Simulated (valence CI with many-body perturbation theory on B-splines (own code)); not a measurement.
**Energy levels of Sg LVII**

Level of theory: configuration interaction combined with many-body perturbation theory (CI+MBPT): four valence electrons over a frozen Dirac-Fock core [Kr] 4d10, radial functions for each j: 7 s, 7 p, 7 d, 7 f, 4 g, 2 h, with the one-electron correlation potential Σ1 (screened to all orders), the two-electron term Σ2, the three-electron term Σ3, Breit, model QED; selected single and double excitations, second order for the rest, scaled by the run's own slope (own B-spline code, finite nucleus).

No measured spectrum was set against this ion. As an estimate, large intervals hold to a few tenths of a per cent, small ones and those within an open d or f shell to about a per cent. The list stops below the first excitations out of the core. The start configuration was taken from a lighter ion of the sequence.

Levels 1 to 45 of 107, with energies above the lowest level, (4f5/2^4) J=4. "Leading %" is the weight of the configuration and term that name the level; weights of strongly mixed levels are sums over their largest components and can fall short. In the jj column 3d3/2^4 stands for four electrons in 3d with j = 3/2. Lifetimes count E1, E2, E3, M1 and M2 decay at the calculated energies, and are blank where another channel may lead or the interval is too uncertain; long ones can be off by a factor of two.

```
No.  Configuration  Term   J  E (eV)  Leading %  Lifetime  Second component               Leading jj
  1            4f4    3H   4   0.000         40                 35 % 4f4 5I           4f5/2^4 (97 %)
  2            4f4    3F   2   6.773         39    24.9 s       17 % 4f4 3D           4f5/2^4 (99 %)
  3            4f4    3P   0  21.736         60    108 ms       26 % 4f4 5D           4f5/2^4 (98 %)
  4            4f4    5I   5  27.870         66   2.56 μs       28 % 4f4 3H     4f5/2^3 4f7/2 (98 %)
  5            4f4    5I   4  31.717         36   3.27 μs       19 % 4f4 3F     4f5/2^3 4f7/2 (96 %)
  6            4f4    5F   1  33.447         57   5.33 μs       36 % 4f4 3D     4f5/2^3 4f7/2 (99 %)
  7            4f4    3K   6  34.082         43    443 μs       25 % 4f4 5I     4f5/2^3 4f7/2 (95 %)
  8            4f4    3L   7  34.985         38    199 ms       34 % 4f4 3K     4f5/2^3 4f7/2 (97 %)
  9            4f4    3G   3  35.308         46   7.96 μs       21 % 4f4 5F     4f5/2^3 4f7/2 (99 %)
 10            4f4    3M   8  35.587         35    1.20 s       27 % 4f4 1L     4f5/2^3 4f7/2 (98 %)
 11            4f4    5G   2  35.792         39   5.87 μs       17 % 4f4 3D     4f5/2^3 4f7/2 (99 %)
 12            4f4    5G   3  36.721         36   2.52 μs       33 % 4f4 3F     4f5/2^3 4f7/2 (99 %)
 13            4f4    3P   2  38.433         30   16.2 μs       20 % 4f4 1D     4f5/2^3 4f7/2 (97 %)
 14            4f4    3I   5  41.021         24   33.1 μs       23 % 4f4 3G     4f5/2^3 4f7/2 (97 %)
 15            4f4    3F   4  45.126         29   49.9 μs       25 % 4f4 1G     4f5/2^3 4f7/2 (97 %)
 16            4f4    5D   1  48.321         58   3.78 μs       42 % 4f4 3P     4f5/2^3 4f7/2 (98 %)
 17            4f4    3G   4  51.539         22   29.7 μs       20 % 4f4 3H     4f5/2^3 4f7/2 (90 %)
 18            4f4    3H   6  51.805         30    247 μs       24 % 4f4 1I     4f5/2^3 4f7/2 (96 %)
 19            4f4    3G   5  55.383         25   38.0 μs       25 % 4f4 3H     4f5/2^3 4f7/2 (86 %)
 20            4f4    3F   3  55.559         27   67.5 μs       20 % 4f4 5D     4f5/2^3 4f7/2 (90 %)
 21            4f4    5D   2  55.669         32   26.9 μs       17 % 4f4 3P     4f5/2^3 4f7/2 (88 %)
 22            4f4    5I   6  59.445         62   1.40 μs       24 % 4f4 3K   4f5/2^2 4f7/2^2 (96 %)
 23            4f4    5I   7  62.951         47   2.66 μs       33 % 4f4 3L   4f5/2^2 4f7/2^2 (95 %)
 24            4f4    3M   8  64.430         39   2.95 μs       33 % 4f4 3K   4f5/2^2 4f7/2^2 (97 %)
 25            4f4    3H   4  65.316         26   1.39 μs       21 % 4f4 5F   4f5/2^2 4f7/2^2 (97 %)
 26            4f4    5I   5  65.605         20   1.84 μs       20 % 4f4 3G   4f5/2^2 4f7/2^2 (95 %)
 27            4f4    5F   2  66.435         60   1.72 μs       32 % 4f4 1D   4f5/2^2 4f7/2^2 (98 %)
 28            4f4    3G   3  66.914         43   1.86 μs       27 % 4f4 5F   4f5/2^2 4f7/2^2 (99 %)
 29            4f4    3P   1  68.254         62   2.59 μs       26 % 4f4 5F   4f5/2^2 4f7/2^2 (99 %)
 30            4f4    5S   2  68.611         42   2.08 μs       21 % 4f4 1D   4f5/2^2 4f7/2^2 (95 %)
 31            4f4    3M   9  68.782         73   4.06 μs       27 % 4f4 3L  4f5/2^2 4f7/2^2 (100 %)
 32            4f4    3L   8  69.460         59   8.27 μs       34 % 4f4 1L   4f5/2^2 4f7/2^2 (98 %)
 33            4f4    3F   4  69.964         42   2.88 μs       19 % 4f4 5F   4f5/2^2 4f7/2^2 (97 %)
 34            4f4    3P   0  70.941         90   7.12 μs       10 % 4f4 5D   4f5/2^2 4f7/2^2 (99 %)
 35            4f4    3H   5  71.200         37                 27 % 4f4 3I   4f5/2^2 4f7/2^2 (95 %)
 36            4f4    3I   6  71.247         45   4.65 μs       32 % 4f4 3H   4f5/2^2 4f7/2^2 (98 %)
 37            4f4    3F   2  71.420         38   1.86 μs       29 % 4f4 5G   4f5/2^2 4f7/2^2 (98 %)
 38            4f4    5G   4  72.045         35   1.87 μs       17 % 4f4 1G   4f5/2^2 4f7/2^2 (90 %)
 39            4f4    3D   3  72.609         37   4.08 μs       36 % 4f4 3F   4f5/2^2 4f7/2^2 (95 %)
 40            4f4    3I   7  72.680         36                 31 % 4f4 1K   4f5/2^2 4f7/2^2 (97 %)
 41            4f4    1I   6  73.647         33   5.67 μs       29 % 4f4 3H   4f5/2^2 4f7/2^2 (94 %)
 42            4f4    1N  10  75.116         57    978 μs       42 % 4f4 3M   4f5/2^2 4f7/2^2 (98 %)
 43            4f4    3H   4  76.588         40   3.14 μs       29 % 4f4 3F   4f5/2^2 4f7/2^2 (99 %)
 44            4f4    3H   5  77.331         27                 24 % 4f4 3I   4f5/2^2 4f7/2^2 (91 %)
 45            4f4    3K   6  77.656         40   3.67 μs       29 % 4f4 5G   4f5/2^2 4f7/2^2 (96 %)
```

Where two levels of one J and parity lie close, their mixing, g and order are uncertain.

The ionisation energy to 4f3 4I°_9/2 of the next ion comes out as 3357 eV. All 107 levels together are meant to be complete up to 309.248 eV.

The run behind this needed 2.2 min on one thread of Intel Xeon at 2.3 GHz. The host was shared, so the time is rough.
